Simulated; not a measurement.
Cu(NCMe)H (C₂H₄CuN). Total charge 0; triplet. Geometry B3LYP-D4/def2-SVP, that of the neutral singlet; atoms count from 1.

```csv
atom,x (Å),y (Å),z (Å)
Cu1,-2.535,0.595,1.087
N2,-0.838,0.188,0.358
C3,0.202,-0.052,-0.088
C4,1.510,-0.354,-0.647
H5,2.299,0.091,-0.023
H6,1.587,0.055,-1.666
H7,1.660,-1.444,-0.688
H8,-3.885,0.921,1.667
```

At PBE0-D4/def2-TZVP a singlet of charge 0 lies 4.23 eV below the triplet at the same geometry.

Problem. Estimate the Mulliken populations from the PBE0/def2-TZVP orbitals of the program.

Solution. 
```tsv
atom	charge (e)	spin (α − β)	d electrons
Cu1	-0.16	1.26	9.45
N2	-0.08	0.17	–
C3	-0.11	0.46	–
C4	-0.27	-0.05	–
H5	0.15	0.00	–
H6	0.13	0.06	–
H7	0.13	0.05	–
H8	0.20	0.06	–
```
Mulliken values depend strongly on the basis.

Problem. Where does the spin sit?

Solution. Summed by element: Cu 1.26, N 0.17, C 0.41, H 0.17, of 2 unpaired in all. Largest on single atoms: Cu1 1.26, C3 0.46, N2 0.17.

Problem. And the Mayer bond orders between heavy atoms (over 0.3)?

Solution. Cu1–N2 0.92 (1.89 Å); N2–C3 2.17 (1.16 Å); C3–C4 1.08 (1.45 Å).
